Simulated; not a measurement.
`CBC` + `F[SiH2]O[SiH](F)F` → `CB[SiH](F)F` + `CO[SiH2]F`  (redistribution)

Gas-phase electronic energies from the program, PBE0-D4/def2-TZVP geometries. CBS: MP2 limit from def2 TZ/QZ plus the TZ coupled-cluster correction, frozen cores. DFT in def2-TZVPP. B3LYP here is the variant with VWN-RPA as its local correlation; programs differ in this. Each species was taken in one conformer, which may not be the lowest.

`CBC`:

```xyz
10

C     0.862   -0.856   -0.658
B     0.240   -0.043    0.516
C    -1.003    0.881    0.357
H     0.514   -1.892   -0.515
H     1.952   -0.915   -0.622
H     0.539   -0.550   -1.656
H     0.749   -0.134    1.604
H    -1.670    0.876    1.223
H    -1.580    0.727   -0.558
H    -0.602    1.907    0.310
```

`F[SiH2]O[SiH](F)F`:

Cartesian coordinates in Å:
```
F 1.026 -2.296 0.281
Si 0.506 -1.267 -0.815
O 0.329 0.187 -0.110
Si -0.428 1.295 0.771
F -1.824 0.733 1.253
F -0.719 2.554 -0.136
H 1.539 -1.153 -1.862
H -0.796 -1.754 -1.313
H 0.368 1.701 1.931
```

`CB[SiH](F)F`:

Cartesian coordinates in Å:
```
C 1.337 -0.410 0.722
B -0.197 -0.457 0.547
Si -1.189 0.662 -0.811
F -0.197 1.635 -1.599
F -1.842 -0.296 -1.910
H 1.671 -1.216 0.040
H 1.835 0.496 0.375
H 1.701 -0.699 1.710
H -0.843 -1.233 1.195
H -2.275 1.518 -0.270
```

`CO[SiH2]F`:

```xyz
9

C     1.048   -0.724   -0.519
O    -0.217   -0.729    0.109
Si   -1.075    0.594    0.492
F    -0.390    1.397    1.692
H     1.842   -0.560    0.214
H     1.199   -1.695   -0.991
H     1.114    0.053   -1.290
H    -2.398    0.128    0.947
H    -1.123    1.536   -0.653
```

CCSD(T)/CBS gives +272.0 kJ/mol.

Question: Another level gave +245.8 kJ/mol. Which?
A. HF/def2-TZVPP
B. B3LYP-D4/def2-TZVPP
C. CCSD/def2-TZVPP
D. PBE-D4/def2-TZVPP

Answer: D. PBE-D4 245.8, CCSD/def2-TZVPP 271.6, HF/def2-TZVPP 280.1, B3LYP-D4 262.6 kJ/mol.

Largest T1 diagnostic among the species: 0.012.

From PBE to PBE0 (25 % exact exchange), in def2-TZVPP and without D4, ΔE moves by +11.9 kJ/mol.

CCSD(T)/CBS has its own doubt, a few kJ/mol and more with outer-core shells, so smaller differences from it don't rank the levels.

Wall-clock times of runs on species here (9 to 10 atoms): PBE-D4/def2-TZVPP single point (4 runs), 2.1 to 3 s each; PBE0-D4/def2-TZVPP single point (4 runs), 2.2 to 3.4 s each; B3LYP-D4/def2-TZVPP single point (4 runs), 3.7 to 4.9 s each; PBE0-D4/def2-TZVP relaxation (4 runs), 31 to 78 s each; CCSD(T)/def2-TZVPP single point (4 runs), 39 s to 3.8 min each; PBE0-D4/def2-TZVP vibrational analysis (3 runs), 88 s to 2.3 min each. They ran on 2 to 4 threads of Arm Neoverse V1 (where recorded). Some hosts were shared with other jobs. The program was a development build.
